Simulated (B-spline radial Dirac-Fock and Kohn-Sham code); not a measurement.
ΔSCF core binding energies without Breit or QED terms, calculated with a radial B-spline solver.

A sound run for Th⁷⁺, configuration [Xe] 4f14 5d10 6s2 6p3: The ground state converged in 10 iterations, with total energy -26500.22405 Ha, virial ratio 1.82735 and highest orbital energy -95.43 eV. ΔSCF binding energies: K (1s) 110416.0 eV, L3 (2p3/2) 16445.7 eV, M5 (3d5/2) 3430.6 eV.

A second run, with one unsound setting: The ground state had not converged after 2 iterations, with total energy -26498.86199 Ha, virial ratio 1.82485 and highest orbital energy -88.27 eV. ΔSCF binding energies: K (1s) 110495.6 eV, L3 (2p3/2) 16517.5 eV, M5 (3d5/2) 3488.5 eV (not all states converged, so these are not final).

```
iter   energy (Ha)        error
   1   -26487.82442514  3.28e+00
   2   -26498.86199137  3.93e-01
```

Q: Which fault fits the second run best?
A. overfilled shell
B. box too small
C. too few iterations
D. functional not served

A: C. The input had maxit = 2: maxit ends the run before self-consistency.
